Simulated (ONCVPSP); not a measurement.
## PBE ONCV dataset for americium, scalar-relativistic all-electron reference.

ONCVPSP 4.0.1 was run on this input:

```
# ATOM AND REFERENCE CONFIGURATION
# atsym  z   nc   nv     iexc    psfile
  Am 95.00   12    6        4      upf
#
#   n    l    f
    1    0    2.00
    2    0    2.00
    2    1    6.00
    3    0    2.00
    3    1    6.00
    3    2   10.00
    4    0    2.00
    4    1    6.00
    4    2   10.00
    4    3   14.00
    5    0    2.00
    5    1    6.00
    5    2   10.00
    5    3    7.00
    6    0    2.00
    6    1    6.00
    7    0    1.50
    7    1    0.50
#
# PSEUDOPOTENTIAL AND OPTIMIZATION
# lmax
    3
#
#   l,   rc,      ep,       ncon, nbas, qcut
    0    2.25    0.00    4    8    6.20
    1    2.90    0.00    5    8    3.70
    2    1.10    0.00    4    8   15.40
    3    1.70    0.00    3    7   10.40
#
# LOCAL POTENTIAL
# lloc, lpopt,  rc(5),   dvloc0
    4    5    0.80    0.00
#
# VANDERBILT-KLEINMAN-BYLANDER PROJECTORs
# l, nproj, debl
    0    2    3.50
    1    2    0.30
    2    2    0.50
    3    2    3.90
#
# MODEL CORE CHARGE
# icmod, fcfact, rcfact
    3    5.00    1.25
#
# LOG DERIVATIVE ANALYSIS
# epsh1, epsh2, depsh
   -6.00    5.00    0.04
#
# OUTPUT GRID
# rlmax, drl
    6.00    0.01
#
# TEST CONFIGURATIONS
# ncnf
    4
# nvcnf
#   n    l    f
    6
    5    2   10.00
    5    3    7.00
    6    0    2.00
    6    1    6.00
    7    0    2.00
    7    1    0.00
#
    6
    5    2   10.00
    5    3    7.00
    6    0    2.00
    6    1    6.00
    7    0    1.00
    7    1    0.00
#
    6
    5    2   10.00
    5    3    7.00
    6    0    2.00
    6    1    6.00
    7    0    0.00
    7    1    0.00
#
    6
    5    2    9.00
    5    3    7.00
    6    0    2.00
    6    1    6.00
    7    0    2.00
    7    1    0.00
#
```

Command:

```bash
oncvpsp.x < Am.dat > Am.out
```

Resulting log (shortened: citation, most of the input echo, consistency checks and plot data are left out):

```
ONCVPSP  (Optimized Norm-Conservinng Vanderbilt PSeudopotential)
scalar-relativistic version 4.0.1

#   n    l    f        energy (Ha)
    1    0    2.00    -4.6180012E+03
    2    0    2.00    -8.7415162E+02
    2    1    6.00    -7.1693850E+02
    3    0    2.00    -2.2297134E+02
    3    1    6.00    -1.7970529E+02
    3    2   10.00    -1.4422455E+02
    4    0    2.00    -5.7871559E+01
    4    1    6.00    -4.3769866E+01
    4    2   10.00    -3.0284718E+01
    4    3   14.00    -1.6224393E+01
    5    0    2.00    -1.3008580E+01
    5    1    6.00    -8.5836792E+00
    5    2   10.00    -4.1150214E+00
    5    3    7.00    -1.2318967E-01
    6    0    2.00    -1.8988809E+00
    6    1    6.00    -8.7114002E-01
    7    0    1.50    -1.6165030E-01
    7    1    0.50    -4.8775294E-02

Reference configufation results
  iterations    33
  all-electron total energy (Ha)   -3.03903673D+04

Begin loop to  construct optimized pseudo wave functions
and semi-local pseudopoentials for all angular momenta

Calculating optimized projector #   1

 for l=   0

    Fraction of norm inside rc  0.959583
    Optimizing pswf for qcut=   6.20 a_B^-1,  ecut=  19.20 Ha
    Residual kinetic energy error=  1.66D-07 Ha

    Energy error per electron        Cutoff
         Ha          eV             Ha
         0.01000     0.27211        9.30
         0.00100     0.02721       12.34
         0.00010     0.00272       14.62
         0.00001     0.00027       16.32

Calculating optimized projector #   2

 for l=   0

    Fraction of norm inside rc  0.068800
    Optimizing pswf for qcut=   6.20 a_B^-1,  ecut=  19.20 Ha
    Residual kinetic energy error=  2.35D-07 Ha

    Energy error per electron        Cutoff
         Ha          eV             Ha
         0.01000     0.27211        7.26
         0.00100     0.02721       11.16
         0.00010     0.00272       14.07
         0.00001     0.00027       16.22

Calculating optimized projector #   1

 for l=   1

    Fraction of norm inside rc  0.956156
    Optimizing pswf for qcut=   3.69 a_B^-1,  ecut=   6.82 Ha
    Residual kinetic energy error=  3.02D-05 Ha

    Energy error per electron        Cutoff
         Ha          eV             Ha
         0.01000     0.27211        4.05
         0.00100     0.02721        5.21
         0.00010     0.00272        6.40
         0.00001     0.00027       13.36

Calculating optimized projector #   2

 for l=   1

    Fraction of norm inside rc  0.036907
    Optimizing pswf for qcut=   3.69 a_B^-1,  ecut=   6.82 Ha
    Residual kinetic energy error=  1.53D-05 Ha

    Energy error per electron        Cutoff
         Ha          eV             Ha
         0.01000     0.27211        2.50
         0.00100     0.02721        3.97
         0.00010     0.00272        5.23
         0.00001     0.00027        9.39

WARNING wellstate: negative energy specified for n= 6 l=  2
WARNING scattering state with energy  0.25000000
WARNING will be used for the first projector

   Wellstate for l =  2  n =  6
     eigenvalue =   0.2500
     asymptotic potential =   0.7500
     half-point radius =  2.5898

Calculating optimized projector #   1

 for l=   2

    Fraction of norm inside rc  0.843279
    Optimizing pswf for qcut=  15.40 a_B^-1,  ecut= 118.64 Ha
    Residual kinetic energy error=  8.54D-08 Ha

    Energy error per electron        Cutoff
         Ha          eV             Ha
         0.01000     0.27211       39.59
         0.00100     0.02721       52.61
         0.00010     0.00272       82.69
         0.00001     0.00027       95.79

Calculating optimized projector #   2

 for l=   2

    Fraction of norm inside rc  0.055248
    Optimizing pswf for qcut=  15.40 a_B^-1,  ecut= 118.64 Ha
    Residual kinetic energy error=  3.46D-08 Ha

    Energy error per electron        Cutoff
         Ha          eV             Ha
         0.01000     0.27211       34.84
         0.00100     0.02721       43.81
         0.00010     0.00272       76.38
         0.00001     0.00027       93.48

   Wellstate for l =  3  n =  7
     eigenvalue =   3.7768
     asymptotic potential =   4.2768
     half-point radius =  2.8954

Calculating optimized projector #   1

 for l=   3

    Fraction of norm inside rc  0.770526
    Optimizing pswf for qcut=  10.40 a_B^-1,  ecut=  54.04 Ha
    Residual kinetic energy error=  8.59D-07 Ha

    Energy error per electron        Cutoff
         Ha          eV             Ha
         0.01000     0.27211       34.57
         0.00100     0.02721       40.98
         0.00010     0.00272       45.64
         0.00001     0.00027       49.57

Calculating optimized projector #   2

 for l=   3

    Fraction of norm inside rc  0.180757
    Optimizing pswf for qcut=  10.40 a_B^-1,  ecut=  54.04 Ha
    Residual kinetic energy error=  6.98D-06 Ha

    Energy error per electron        Cutoff
         Ha          eV             Ha
         0.01000     0.27211       37.41
         0.00100     0.02721       44.06
         0.00010     0.00272       48.92
         0.00001     0.00027       53.74

Construct Vanderbilt / Kleinmman-Bylander projectors

B matrix Hermiticity error, ll=   0
   1   2    1.7618E-04

  Orthonormal projector coefficients  2.0507E+01  2.2957E+00

B matrix Hermiticity error, ll=   1
   1   2    3.8744E-05

  Orthonormal projector coefficients  1.4834E+01  6.3727E-01

B matrix Hermiticity error, ll=   2
   1   2    1.3179E-03

  Orthonormal projector coefficients  1.7976E+01  2.8523E+00

B matrix Hermiticity error, ll=   3
   1   2   -6.9917E-04

  Orthonormal projector coefficients  2.0032E+01 -2.3781E+00

Model core correction analysis
  based on d2Exc/dn_idn_j

d2excae - all-electron derivatives

   -2.539023D-02   -1.424880D-02   -8.157027D-03   -3.894885D-03
   -6.353959D-04   -1.949252D-04
   -1.424886D-02   -1.453606D-02   -1.498457D-02   -1.173893D-02
   -2.675298D-03   -8.103529D-04
   -8.156934D-03   -1.498440D-02   -2.196123D-02   -1.729991D-02
   -1.361584D-03   -5.875186D-04
   -3.894843D-03   -1.173872D-02   -1.729984D-02   -1.958442D-02
   -3.427338D-03   -7.011027D-04
   -6.353967D-04   -2.674765D-03   -1.361211D-03   -3.426085D-03
   -2.540060D-02   -1.734829D-02
   -1.949254D-04   -8.095342D-04   -5.874849D-04   -7.004286D-04
   -1.733764D-02   -2.750589D-02

d2excps - pseudofunction derivatives with no core correction

   -3.812200D-02   -1.701953D-02   -1.360159D-02   -7.000281D-03
   -1.085462D-03   -3.630243D-04
   -1.701969D-02   -1.741090D-02   -1.726134D-02   -1.379341D-02
   -2.808726D-03   -8.987511D-04
   -1.360169D-02   -1.726124D-02   -1.982553D-02   -1.651510D-02
   -1.229944D-03   -5.285309D-04
   -7.000329D-03   -1.379326D-02   -1.651506D-02   -1.804371D-02
   -3.475895D-03   -6.446217D-04
   -1.085478D-03   -2.808195D-03   -1.229566D-03   -3.474641D-03
   -2.540477D-02   -1.734948D-02
   -3.630293D-04   -8.979343D-04   -5.284939D-04   -6.439448D-04
   -1.733883D-02   -2.750350D-02

rms 2nd derivative error    2.847198E-03

rmatch, rhocmatch    0.6907   43.2855

Teter function model core charge with specified parameters

d2excps - pseudofunction derivatives with core correction

   -2.855691D-02   -1.518519D-02   -1.188410D-02   -6.358743D-03
   -9.228268D-04   -3.238392D-04
   -1.518523D-02   -1.705830D-02   -1.702815D-02   -1.371595D-02
   -2.782216D-03   -8.932541D-04
   -1.188410D-02   -1.702805D-02   -1.961340D-02   -1.644460D-02
   -1.206777D-03   -5.235792D-04
   -6.358751D-03   -1.371580D-02   -1.644456D-02   -1.802715D-02
   -3.467771D-03   -6.432326D-04
   -9.228328D-04   -2.781684D-03   -1.206397D-03   -3.466516D-03
   -2.540228D-02   -1.734893D-02
   -3.238417D-04   -8.924371D-04   -5.235419D-04   -6.425556D-04
   -1.733829D-02   -2.750340D-02

rms 2nd derivative error    1.526973E-03

Pseudoatom total energy -291.453869

Diagnostic tests using Vanderbilt-Kleinman-Bylander pseudopotentials
  1 or more projectors used as specified by nproj input data

   l    rcore       rmatch      e in        delta e   norm test  slope test

   0   2.2577123   2.3262613  -1.8988809   0.0000006   1.0001514   1.0001430
   0   2.2577123   2.3262613  -0.1616503   0.0000014   1.0000293   1.0000254

   1   2.9025773   2.9907058  -0.8711400   0.0000002   1.0001000   1.0000982
   1   2.9025773   2.9907058  -0.0487753   0.0000005   1.0000158   1.0000133

   2   1.1013134   1.1347516  -4.1150214  -0.0000215   1.0003948   1.0004503
   2   1.1013134   1.1347516   0.2500000   0.0001669   1.0009214   1.0009214

   3   1.7043685   1.7561168  -0.1231897  -0.0000106   1.0001304   1.0001059
   3   1.7043685   1.7561168   3.7768103   0.0000341   1.0002595   1.0002595

 Testing for bound ghosts
   n   l    E NL Schr. Eq   E Basis Diag.   E Cutoff

       0                      -27.139709     51.97  WARNING - GHOST(-)
   1   0       -1.898880       -1.898862     51.97
   2   0       -0.161649       -0.138366     51.97

       1                      -12.912406     36.19  WARNING - GHOST(-)
   2   1       -0.871140       -0.871134     36.19
   3   1       -0.048775       -0.021484     36.19

   3   2       -4.115043       -4.115025    285.19

   4   3       -0.123200       -0.121270    102.04

 Testing for highly-localized positive-energy ghosts
       l    <radius>/rc     E Basis Diag.   E Cutoff

       0        0.326769        1.444368     51.97  WARNING - GHOST(+)

       3        0.657123       37.081418    102.04  WARNING - GHOST(+)

Test configuration 0

   n   l     f        eae           eps        diff
   1   0  2.0000-4618.00124649
   2   0  2.0000 -874.15162037
   2   1  6.0000 -716.93850131
   3   0  2.0000 -222.97134490
   3   1  6.0000 -179.70529439
   3   2 10.0000 -144.22455414
   4   0  2.0000  -57.87155872
   4   1  6.0000  -43.76986555
   4   2 10.0000  -30.28471815
   4   3 14.0000  -16.22439258
   5   0  2.0000  -13.00858044
   5   1  6.0000   -8.58367921
   5   2 10.0000   -4.11502138   -4.11504283   -2.15D-05
   5   3  7.0000   -0.12318967   -0.12320027   -1.06D-05
   6   0  2.0000   -1.89888093   -1.89888031    6.19D-07
   6   1  6.0000   -0.87114002   -0.87113981    2.11D-07
   7   0  1.5000   -0.16165030   -0.16164890    1.40D-06
   7   1  0.5000   -0.04877529   -0.04877484    4.58D-07

    Total energies and differences
      AE_ref= -3.03903673D+04  AE_tst= -3.03903673D+04  dif=  0.00D+00
      PS_ref= -2.91453869D+02  PS_tst= -2.91453869D+02  dif=  1.48D-11
      PSP excitation error= -1.48D-11

Test configuration 1

   n   l     f        eae           eps        diff
   1   0  2.0000-4617.97114484
   2   0  2.0000 -874.12183185
   2   1  6.0000 -716.90870988
   3   0  2.0000 -222.94182834
   3   1  6.0000 -179.67577888
   3   2 10.0000 -144.19502861
   4   0  2.0000  -57.84196887
   4   1  6.0000  -43.74026763
   4   2 10.0000  -30.25512261
   4   3 14.0000  -16.19482885
   5   0  2.0000  -12.97892334
   5   1  6.0000   -8.55394352
   5   2 10.0000   -4.08512119   -4.08494267    1.79D-04
   5   3  7.0000   -0.09295913   -0.09292288    3.63D-05
   6   0  2.0000   -1.86776782   -1.86784169   -7.39D-05
   6   1  6.0000   -0.84007027   -0.84021397   -1.44D-04
   7   0  2.0000   -0.14248100   -0.14248321   -2.21D-06

    Total energies and differences
      AE_ref= -3.03903673D+04  AE_tst= -3.03904224D+04  dif= -5.51D-02
      PS_ref= -2.91453869D+02  PS_tst= -2.91509028D+02  dif= -5.52D-02
      PSP excitation error=  3.83D-05

Test configuration 2

   n   l     f        eae           eps        diff
   1   0  2.0000-4618.20201484
   2   0  2.0000 -874.35166098
   2   1  6.0000 -717.13857412
   3   0  2.0000 -223.17071999
   3   1  6.0000 -179.90466901
   3   2 10.0000 -144.42394926
   4   0  2.0000  -58.07100566
   4   1  6.0000  -43.96932587
   4   2 10.0000  -30.48417082
   4   3 14.0000  -16.42377823
   5   0  2.0000  -13.20805925
   5   1  6.0000   -8.78331328
   5   2 10.0000   -4.31496835   -4.31539313   -4.25D-04
   5   3  7.0000   -0.32360477   -0.32378909   -1.84D-04
   6   0  2.0000   -2.10064463   -2.10058544    5.92D-05
   6   1  6.0000   -1.07297196   -1.07281576    1.56D-04
   7   0  1.0000   -0.33198694   -0.33196624    2.07D-05

    Total energies and differences
      AE_ref= -3.03903673D+04  AE_tst= -3.03901875D+04  dif=  1.80D-01
      PS_ref= -2.91453869D+02  PS_tst= -2.91273929D+02  dif=  1.80D-01
      PSP excitation error= -1.31D-04

Test configuration 3

   n   l     f        eae           eps        diff
   1   0  2.0000-4618.47040892
   2   0  2.0000 -874.61854789
   2   1  6.0000 -717.40550057
   3   0  2.0000 -223.43631164
   3   1  6.0000 -180.17025589
   3   2 10.0000 -144.68957871
   4   0  2.0000  -58.33676265
   4   1  6.0000  -44.23510238
   4   2 10.0000  -30.74992767
   4   3 14.0000  -16.68940170
   5   0  2.0000  -13.47382643
   5   1  6.0000   -9.04933768
   5   2 10.0000   -4.58150924   -4.58280670   -1.30D-03
   5   3  7.0000   -0.58997713   -0.59043686   -4.60D-04
   6   0  2.0000   -2.37007520   -2.36987998    1.95D-04
   6   1  6.0000   -1.34045062   -1.33991232    5.38D-04

    Total energies and differences
      AE_ref= -3.03903673D+04  AE_tst= -3.03897511D+04  dif=  6.16D-01
      PS_ref= -2.91453869D+02  PS_tst= -2.90837235D+02  dif=  6.17D-01
      PSP excitation error= -4.06D-04

Test configuration 4

   n   l     f        eae           eps        diff
   1   0  2.0000-4618.62740137
   2   0  2.0000 -874.77895322
   2   1  6.0000 -717.56673836
   3   0  2.0000 -223.56701457
   3   1  6.0000 -180.30035419
   3   2 10.0000 -144.82343937
   4   0  2.0000  -58.45494329
   4   1  6.0000  -44.35180232
   4   2 10.0000  -30.86601406
   4   3 14.0000  -16.80337892
   5   0  2.0000  -13.55226858
   5   1  6.0000   -9.11040286
   5   2  9.0000   -4.61686341   -4.62210644   -5.24D-03
   5   3  7.0000   -0.54530910   -0.53703862    8.27D-03
   6   0  2.0000   -2.29693558   -2.30147694   -4.54D-03
   6   1  6.0000   -1.22443933   -1.22735752   -2.92D-03
   7   0  2.0000   -0.38202401   -0.38250039   -4.76D-04

    Total energies and differences
      AE_ref= -3.03903673D+04  AE_tst= -3.03860880D+04  dif=  4.28D+00
      PS_ref= -2.91453869D+02  PS_tst= -2.87164820D+02  dif=  4.29D+00
      PSP excitation error= -9.74D-03
```

Note: ghosts flagged at negative energy: s at -738.5 eV, p at -351.4 eV; GHOST(+) flagged for s at 39.3 eV. A true bound ghost makes a file unfit for plane-wave use.

The run took about 11 s on one core of a shared server CPU.
